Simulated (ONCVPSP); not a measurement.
**Cm (Z = 96): ONCV pseudisation with PBEsol, scalar-relativistic reference atom.**

ONCVPSP 4.0.1 input, shortened (lines: element, Z, core and valence counts, functional; n l f; lmax; l rc ep ncon nbas qcut; lloc lpopt rc5 dvloc0; l nproj debl; icmod fcfact rcfact), PBEsol, scalar-relativistic:

```
  Cm 96.00   13    6  -116133      upf
    1    0    2.00
    2    0    2.00
    2    1    6.00
    3    0    2.00
    3    1    6.00
    3    2   10.00
    4    0    2.00
    4    1    6.00
    4    2   10.00
    4    3   14.00
    5    0    2.00
    5    1    6.00
    5    2   10.00
    5    3    7.00
    6    0    2.00
    6    1    6.00
    6    2    1.00
    7    0    1.75
    7    1    0.25
    3
    0    1.90    0.00    4    7    5.30
    1    2.50    0.00    4    9    4.70
    2    3.20    0.00    4    9    5.60
    3    1.20    0.00    4    8   10.20
    4    5    1.00    0.00
    0    2    0.60
    1    2    3.30
    2    1    2.50
    3    3    0.80
    3    3.25    1.25
```

All-electron outer shells of the reference configuration (PBEsol, scalar-relativistic, ld1.x):

| shell | level (eV) | outermost node (bohr) | outermost maximum (bohr) |
| --- | --- | --- | --- |
| 5p | -247.80 | 0.38 | 0.65 |
| 5d | -121.39 | 0.40 | 0.73 |
| 6s | -56.53 | 0.72 | 1.23 |
| 6p | -26.39 | 0.82 | 1.49 |
| 5f | -7.22 | 0.40 | 0.91 |
| 7s | -4.82 | 1.60 | 3.23 |
| 6d | -2.35 | 0.98 | 2.25 |
| 7p | -1.28 | 2.06 | 4.70 |

(1) Estimate the cutoffs (Ha) at which the residual kinetic energy of the hardest occupied pseudo-wave falls to 1 and 0.1 mHa per electron.

(2) Does the potential have ghost states?

(3) Which valence shell sets the plane-wave cutoff?

(4) Tests: 5f7 6s2 6p6 6d1 7s2 7p0; 5f7 6s2 6p6 6d1 7s1 7p0; 5f7 6s2 6p6 6d1 7s0 7p0; 5f7 6s1 6p6 6d1 7s2 7p0. Which has the largest error in its energy relative to the reference configuration, and how large is it?

Results:

(1) 81 Ha and 180 Ha.

(2) Ghosts flagged at negative energy: s at -385.0 eV, p at -131.2 eV, d at -49.8 eV, f at -848.9 eV; no localised positive-energy state flagged. A true bound ghost makes a file unfit for plane-wave use.

(3) 5f: 81 Ha for 1 mHa per electron, against 13 Ha for 6s.

(4) 5f7 6s1 6p6 6d1 7s2 7p0, with -70 meV (all-electron minus pseudo) on +60.55 eV.

Run time: the ONCVPSP run behind this took 9.8 s on one thread (processor not recorded).
